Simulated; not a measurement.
`[CH3][AlH][N]=C=O` + silanol → `[CH3][AlH][O][SiH3]` + `N=C=O` at 500 K and 1 bar (ligand exchange at the Al–N bond).

Isolated molecules relaxed with PBE0-D4/def2-TZVP; ΔE leaves out vibrations. CBS: MP2 limit from def2 TZ/QZ plus the TZ coupled-cluster correction, frozen cores. This one scheme is used for every species. Each species was taken in one conformer, which may not be the lowest.

```csv
species,CCSD(T)/CBS energy (Eh),H − E (kJ/mol),S (J/(mol·K))
`[CH3][AlH][N]=C=O`,-450.45557,191.6,426.6
`O[SiH3]`,-366.69042,127.4,292.9
`[CH3][AlH][O][SiH3]`,-648.63113,239.4,464.5
`N=C=O`,-168.51995,77.7,264.2
```

H − E and S are ideal-gas, rigid-rotor, harmonic terms from PBE0-D4/def2-TZVP, for one conformer and one mirror image of each species. 1 Eh = 2625.50 kJ/mol, R = 8.31446 J/(mol·K).

Task: By hand: ΔE, ΔH, ΔS and ΔG.

Result: ΔE = (-648.63113) + (-168.51995) − (-450.45557) − (-366.69042) = -0.00509 Eh = -13.4 kJ/mol. Δ(H − E) = 239.4 + 77.7 − 191.6 − 127.4 = -1.9, so ΔH = -15.3 kJ/mol. ΔS = 464.5 + 264.2 − 426.6 − 292.9 = 9.2 J/(mol·K). ΔG = -15.3 − 500 × (9.2)/1000 = -19.9 kJ/mol.

Task: By hand: the equilibrium constant, and the temperature at which ΔG would vanish if ΔH and ΔS stayed fixed.

Result: log₁₀ K = −ΔG/(RT ln 10) = 2.1. ΔH and −TΔS have one sign here, so there is no such temperature.

The number of gas molecules stays the same, so ΔS is small and ΔH decides. A doubt of 5 kJ/mol in ΔE shifts log₁₀ K by 0.5 here. Other conformers and mirror images would add mixing entropy, several J/(mol·K) or more a flexible species. Modes under 60 cm⁻¹, often nearly free rotors, make the harmonic entropy too high. These are equilibria of isolated gas molecules and say nothing of rates. Largest T1 diagnostic: 0.018 (customary marks: 0.02 for closed shells, 0.045 for open ones).

ΔS is within the doubt of such terms, so its sign, and with it that verdict, could turn.

Wall-clock times of runs on species here (4 to 11 atoms): PBE0-D4/def2-TZVP relaxation (4 runs), 6 to 32 s each; PBE0-D4/def2-TZVP vibrational analysis (4 runs), 16 s to 3.6 min each. They ran on 2 threads (processor not recorded). The program was a development build.
